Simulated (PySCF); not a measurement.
# Where the electron goes

Compound: C₅H₃NO₂.
Atom-mapped SMILES: `[N:1]#[C:2][CH2:3][C:4]#[C:5][C:6](=[O:7])[OH:8]` (hydrogens: H9, H10 on C3; H11 on O8)

Geometry (GFN2-xTB, Å), atoms numbered from 1 in this order:
```xyz
11
C5H3NO2 angstrom
N      3.034   -0.026    1.873
C      2.511   -0.103    0.862
C      1.851   -0.206   -0.423
C      0.416   -0.140   -0.249
C     -0.770   -0.062   -0.070
C     -2.202   -0.058    0.084
O     -2.925   -0.941   -0.294
O     -2.631    1.049    0.699
H      2.186    0.622   -1.058
H      2.130   -1.156   -0.892
H     -3.596    1.022    0.798
```

Theory: TDDFT CAM-B3LYP/def2-SVPD, vertical, gas phase, core orbitals frozen in the response in PySCF 2.14.0, density-fitted response routines.

Frontier orbitals with the atoms that hold most of them (Löwdin shares over 4%, at most four atoms; ? is withheld):

```csv
orbital,ε (eV),atoms
HOMO-3,-11.55,"O8 43%, O7 30%, C6 10%, N1 6%"
HOMO-2,-10.98,"O7 36%, C5 19%, C4 15%, C6 9%"
HOMO-1,-10.46,"C5 35%, C4 33%, O7 13%, C6 6%"
HOMO,-10.04,?
LUMO,-0.71,?
LUMO+1,0.68,"C3 18%, C4 14%, C2 14%, C5 10%"
LUMO+2,0.85,"O8 20%, H10 12%, C3 12%, H11 11%"
```

Question: Give the leading atoms of the HOMO.

Answer: O7 (bonded to C) 36%; C5 (bonded to 2 C) 23%; C4 (bonded to 2 C) 23%; O8 (bonded to C and H) 5%. By element: carbon 46% or more, oxygen 41%.

Question: Which atoms hold the LUMO, and with what shares?

Answer: C6 (bonded to C and 2 O) 24%; O7 (bonded to C) 20%; C4 (bonded to 2 C) 19%; C5 (bonded to 2 C) 16%. By element: carbon 59% or more, oxygen 20% or more.

Question: How does S1 compare with the orbital gap of 9.33 eV?

Answer: S1 is at 4.93 eV (f = 0.0001), 4.40 eV below the gap, made of HOMO→LUMO (94%). Without the coupling terms of the response equations the lowest excitation would equal the gap.

Question: One configuration dominates each of S1 and S2. Which, and how do the shares of the two leading atoms of either orbital change from the occupied to the empty one?

Answer: 
- S1 (4.93 eV, f 0.0001), HOMO→LUMO (94%): O7 36% → 20%, C5 23% → 16%, C6 at most 6% → 24%
- S2 (5.82 eV, f 0.0012), HOMO-2→LUMO (85%): O7 36% → 20%, C5 19% → 16%, C6 9% → 24%

One conformer stands for the species.

The TDDFT CAM-B3LYP/def2-SVPD run behind this (11 atoms in its input) took 49 s on one thread of Arm Neoverse N1, with a peak memory of 0.82 GiB. The host was shared, so the time is rough.
